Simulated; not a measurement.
The numbers below are computed, except where a source is named.
Bi, 83 electrons, occupied as [Xe] 4f14 5d9 6s2 6p4 (not the ground configuration). Code: a radial shooting solver on a logarithmic mesh with Libxc functionals. Model: Dirac Kohn-Sham, PBE, spin-unpolarised, spherical densities, finite nucleus; open shells fill j = l - 1/2 first; Fermi nuclear charge, rms radius 5.5211 fm.

Normalised radial functions P(r) = r R(r) (large component), r in bohr:

```
   r/bohr * 5p3/2, o 5d3/2, + 6p1/2 (the largest magnitude, 1.2, reaches the edge; | marks zero, & curves that meet)
0.0007058                             &
0.0009642                             &
 0.001307                             &
 0.001785                             &
 0.002439                             &
 0.003305                             &
 0.004516                             &*
  0.00612                             o&
 0.008361                             o+*
  0.01133                             o+ *
  0.01548                             o + *
  0.02115                             |o+   *
  0.02866                             | &    *
  0.03916                             | +o   *
  0.05307                             |+   &
   0.0725                            +*      o
  0.09825                      *   +  |       o
   0.1342                   *      +  |     o
   0.1834                         *  o+
   0.2485                    o        |   +    *
   0.3395                 o           |   +          *
   0.4601                         o  +|   *
   0.6286            *         +      |          o
    0.852  *                    +     |                     o
    1.164        *                    |  +                  o
     1.59                   *         |           +  o
    2.155                          *  |      o        +
    2.944                             * o          +
     3.99                             &       +
    5.451                             &  +
    7.387                             &+
    10.09                             &
```

5p3/2: eigenvalue -93.774 eV, 3 radial nodes at r = 0.0708, 0.202, 0.488 bohr, <r> = 0.970 bohr, 90 % of the charge inside 1.39 bohr. 5d3/2: eigenvalue -32.648 eV, 2 radial nodes at r = 0.177, 0.504 bohr, <r> = 1.19 bohr, 90 % of the charge inside 1.78 bohr. 6p1/2: eigenvalue -6.983 eV, 4 radial nodes at r = 0.0619, 0.182, 0.434, 1.06 bohr, <r> = 2.61 bohr, 90 % of the charge inside 3.92 bohr.

Time and hardware: the run behind this took 0.24 s (wall time) on one thread (processor not recorded).
